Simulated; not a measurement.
Consider the formal exchange of groups at a C–C bond: `C[CH2][InH][O][SiH3]` + `CCCC(C)O` → `CC(C)CC(C)O` + `[CH3][InH][O][SiH3]`.

Calculated with an electronic-structure code (gas phase, PBE0-D4/def2-TZVP geometries, no zero-point term in ΔE). CBS: MP2 limit from def2 TZ/QZ plus the TZ coupled-cluster correction, frozen cores. DFT in def2-TZVPP. def2 core potentials past Kr. For In outer-core shells are correlated without core-valence functions, which leaves a few kJ/mol of doubt a bond. Each species was taken in one conformer, which may not be the lowest.

`C[CH2][InH][O][SiH3]`:

Cartesian coordinates in Å:
```
C -1.069 1.229 -0.370
C -1.570 0.507 0.872
In -0.312 -1.117 1.502
O 1.272 -1.340 0.295
Si 2.039 -0.773 -1.009
H -0.079 1.665 -0.219
H -1.744 2.044 -0.651
H -0.992 0.560 -1.230
H -2.570 0.092 0.715
H -1.658 1.189 1.722
H -0.226 -2.306 2.726
H 3.279 -1.559 -1.268
H 1.191 -0.850 -2.238
H 2.438 0.659 -0.847
```

`CCCC(C)O`:

```xyz
18

C    -2.040    1.367   -0.624
C    -0.614    0.845   -0.648
C    -0.433   -0.396    0.211
C     0.946   -1.034    0.124
C     2.051   -0.150    0.655
O     0.996   -2.231    0.885
H    -2.150    2.262   -1.241
H    -2.742    0.616   -0.999
H    -2.348    1.625    0.393
H    -0.323    0.617   -1.680
H     0.066    1.632   -0.306
H    -0.643   -0.164    1.262
H    -1.177   -1.145   -0.095
H     1.156   -1.263   -0.934
H     3.002   -0.684    0.627
H     1.845    0.130    1.692
H     2.150    0.759    0.059
H     0.258   -2.787    0.619
```

`CC(C)CC(C)O`:

```xyz
21

C    -1.408   -0.525   -1.990
C    -0.152   -0.312   -1.159
C     0.679    0.830   -1.725
C    -0.528   -0.087    0.303
C     0.639    0.040    1.262
C     0.173    0.227    2.693
O     1.421   -1.138    1.127
H    -2.000   -1.362   -1.609
H    -1.162   -0.736   -3.034
H    -2.043    0.367   -1.973
H     0.451   -1.226   -1.203
H     1.633    0.938   -1.205
H     0.141    1.781   -1.647
H     0.900    0.662   -2.782
H    -1.138    0.821    0.384
H    -1.154   -0.920    0.644
H     1.244    0.914    0.974
H    -0.433   -0.626    3.009
H    -0.426    1.135    2.793
H     1.023    0.315    3.376
H     2.139   -1.098    1.763
```

`[CH3][InH][O][SiH3]`:

Z-matrix (Å, degrees):
```
C
In 1 2.133
H 1 1.091 2 108.8
H 1 1.092 2 108.8 3 -117.6
H 1 1.089 2 112.1 3 121.6
O 2 2.006 1 110.8 3 49.7
H 2 1.705 1 140.1 3 -130.7
Si 6 1.619 2 137.4 1 -2.4
H 8 1.493 6 111.7 2 89.4
H 8 1.490 6 110.7 2 -150.4
H 8 1.497 6 112.0 2 -30.4
```

| level | ΔE (kJ/mol) | difference from CCSD(T)/CBS |
| --- | --- | --- |
| revPBE-D4 | -17.0 | 1.5 |
| BHLYP-D4 | -16.5 | 2.0 |
| ωB97X-V | -19.4 | -0.9 |
| B2PLYP | -17.7 | 0.8 |
| PBE-QIDH | -19.7 | -1.2 |
| PBE0 | -16.4 | 2.1 |
| HF/def2-SVP | -15.0 | 3.5 |
| HF/def2-TZVPP | -16.1 | 2.4 |
| CCSD/def2-TZVPP | -19.9 | -1.4 |
| HF/CBS(def2) | -15.8 | 2.7 |
| CCSD(T)/CBS | -18.5 | 0 |

Largest T1 diagnostic among the species: 0.014.

Leaving LDA and LC-ωPBE aside and taking each functional with its dispersion term where it has one, the values, not all of them listed here, spread over 5.5 kJ/mol, from ωB97M-V to BLYP-D4. LDA lies −5.3 kJ/mol from PBE without D4. In def2-TZVPP, CCSD(T) changes the Hartree–Fock value by −4.6 kJ/mol (the triples alone add −0.8 kJ/mol) and MP2 changes it by −6.3 kJ/mol.

CCSD(T)/CBS has its own doubt, a few kJ/mol and more with outer-core shells, so smaller differences from it don't rank the levels.

Wall times of runs on species here (11 to 21 atoms): BLYP-D4/def2-TZVPP single point (4 runs), 2.6 to 7.5 s each on 2 threads, plus one NVIDIA H100 GPU for 3 of the runs; PBE0-D4/def2-TZVPP single point (4 runs), 3.4 to 12 s each on 2 threads, plus one NVIDIA H100 GPU for 3 of the runs; BHLYP-D4/def2-TZVPP single point (4 runs), 1.9 to 11 s each on 2 threads, plus one NVIDIA H100 GPU for 3 of the runs; B97M-V/def2-TZVPP single point (4 runs), 6 to 14 s each on 2 threads, plus one NVIDIA H100 GPU for 3 of the runs; CCSD(T)/def2-TZVPP single point (4 runs), 3.2 to 21 s each on one NVIDIA H100 GPU, with 2 threads; PBE0-D4/def2-TZVP vibrational analysis (2 runs), 71 s to 1.9 min each on one NVIDIA H100 GPU, with 2 threads. The processor was AMD EPYC 7R13. The hosts and some GPUs were shared, and the program was a development build.
